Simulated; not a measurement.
Results of a calculation; reference values are marked as such.
All-electron atom: Md3+ in [Hg] 5f12 6p5.75 7s0.25 (fractional occupations, a model configuration). Level of theory: Dirac Kohn-Sham, PBE, spin-unpolarised, spherical densities, finite nucleus; open shells fill j = l - 1/2 first; Fermi nuclear charge, rms radius 5.89 fm (estimated from 0.836 A^(1/3) + 0.57 fm) (a radial shooting solver on a logarithmic mesh with Libxc functionals).

Unscreened Slater integrals over Kohn-Sham orbitals (cm^-1). Large and small components are both included. Empty in this configuration: 6d3/2.

F0(7s1/2,7s1/2): 68199
F0(7s1/2,5f7/2): 85598
G3(7s1/2,5f7/2): 5344.8
F0(7s1/2,5f5/2): 85846
G3(7s1/2,5f5/2): 5065.1
F0(7s1/2,6p3/2): 81297
G1(7s1/2,6p3/2): 11886
F0(7s1/2,6d3/2): 75442
G2(7s1/2,6d3/2): 27453
F0(5f7/2,5f7/2): 190670
F2(5f7/2,5f7/2): 94368
F4(5f7/2,5f7/2): 61590
F6(5f7/2,5f7/2): 45224
F0(5f7/2,5f5/2): 193450
F2(5f7/2,5f5/2): 95812
F4(5f7/2,5f5/2): 62575
G2(5f7/2,5f5/2): 95639
G4(5f7/2,5f5/2): 62484
G6(5f7/2,5f5/2): 45903
F0(5f7/2,6p3/2): 142840
F2(5f7/2,6p3/2): 60008
G2(5f7/2,6p3/2): 36164
G4(5f7/2,6p3/2): 27089
F0(5f7/2,6d3/2): 109900
F2(5f7/2,6d3/2): 35611
G3(5f7/2,6d3/2): 14798
G5(5f7/2,6d3/2): 11208
F0(5f5/2,5f5/2): 196350
F2(5f5/2,5f5/2): 97406
F4(5f5/2,5f5/2): 63684
F0(5f5/2,6p3/2): 143860
F2(5f5/2,6p3/2): 59255
G2(5f5/2,6p3/2): 34292
G4(5f5/2,6p3/2): 25904
F0(5f5/2,6d3/2): 110350
F2(5f5/2,6d3/2): 34720
G1(5f5/2,6d3/2): 17791
G3(5f5/2,6d3/2): 13776
F0(6p3/2,6p3/2): 124000
F2(6p3/2,6p3/2): 67969
F0(6p3/2,6d3/2): 101790
F2(6p3/2,6d3/2): 50683
G1(6p3/2,6d3/2): 59159
G3(6p3/2,6d3/2): 36934
F0(6d3/2,6d3/2): 89233
F2(6d3/2,6d3/2): 47771

Timing: the run behind this needed 0.27 s (wall time) on one thread (processor not recorded).
